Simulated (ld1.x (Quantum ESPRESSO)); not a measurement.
# How hard is this Cu TM potential?

```json
{
  "Element": "copper (Cu)",
  "Generator": "ld1.x (Quantum ESPRESSO) 7.5",
  "Type": "norm-conserving Troullier–Martins (Kleinman–Bylander form)",
  "Functional": "LDA (PZ)",
  "Relativity": "scalar-relativistic",
  "Frozen core": "[Ne]",
  "Valence charge": "19",
  "Reference configuration": "3s2 3p6 3d10 4s1 4p0",
  "Partial waves": "3s (bound): rc 0.95 bohr; 3p (bound): rc 1.00 bohr; 3d (bound): rc 1.45 bohr",
  "Local potential": "the d channel",
  "Core correction": "a·sin(br)/r model core inside 0.70 bohr"
}
```

Occupied shells without a wave of their own: 4s. They enter only through the test configuration that unscreens the potential, and ld1.x also counts them in the model core charge.

The pseudo-atom Hamiltonian at the reference potential is diagonalised in spherical Bessel functions j_l(qr) that vanish at 20 bohr, with q² up to the cutoff. All-electron valence levels (Ry): 3s -8.3899, 4s -0.3576, 3p -5.2942, 4p -0.0577, 3d -0.3913.

**Question.** How do the lowest levels (Ry) of each channel move with the cutoff, and are there ghosts?

**Answer.**

| cutoff (Ry) | s #1 | s #2 | p #1 | p #2 | d #1 | d #2 | f #1 | f #2 | Σ f·Δε (mRy) |
| --- | --- | --- | --- | --- | --- | --- | --- | --- | --- |
| 8 | -6.6979 | -0.2370 | -0.9976 | 0.0103 | 0.0659 | 0.1543 | 0.1138 | 0.2439 | 33846.5 |
| 15 | -7.9356 | -0.3013 | -2.4442 | -0.0139 | 0.0658 | 0.1539 | 0.1138 | 0.2439 | 22626.6 |
| 21 | -8.1977 | -0.3220 | -3.3781 | -0.0258 | 0.0658 | 0.1535 | 0.1138 | 0.2439 | 16478.1 |
| 35 | -8.2263 | -0.3343 | -4.7678 | -0.0408 | 0.0655 | 0.1518 | 0.1138 | 0.2439 | 8068.0 |
| 50 | -8.2848 | -0.3415 | -5.1566 | -0.0456 | 0.0631 | 0.1286 | 0.1138 | 0.2439 | 5586.6 |
| 60 | -8.3264 | -0.3441 | -5.2404 | -0.0473 | -0.0332 | 0.0696 | 0.1138 | 0.2439 | 4035.1 |
| 90 | -8.3786 | -0.3467 | -5.2927 | -0.0492 | -0.3577 | 0.0670 | 0.1138 | 0.2439 | 369.8 |
| 120 | -8.3802 | -0.3471 | -5.2936 | -0.0493 | -0.3898 | 0.0670 | 0.1138 | 0.2439 | 39.1 |
| 180 | -8.3888 | -0.3478 | -5.2942 | -0.0493 | -0.3910 | 0.0670 | 0.1138 | 0.2439 | 5.4 |
| 230 | -8.3896 | -0.3478 | -5.2943 | -0.0493 | -0.3913 | 0.0670 | 0.1138 | 0.2439 | 1.2 |
| 350 | -8.3899 | -0.3478 | -5.2943 | -0.0493 | -0.3913 | 0.0670 | 0.1138 | 0.2439 | 0.0 |
| 400 | -8.3899 | -0.3478 | -5.2943 | -0.0493 | -0.3913 | 0.0670 | 0.1138 | 0.2439 | 0.0 |

Result: no extra level below or beside the all-electron valence levels (s, p, d, f tested); 10 mRy is reached at 180 Ry and 1 mRy at 260 Ry.

ld1.x takes every shell without a wave as core, so the model core holds the 4s electrons as well and exchange and correlation see them twice. This cancels in the reference configuration, but the file is broken for other ones, and its errors say nothing about a proper core correction. Its largest configuration-test error is -720 meV.

Timing: the run behind this needed 2.1 s on one thread (processor not recorded).
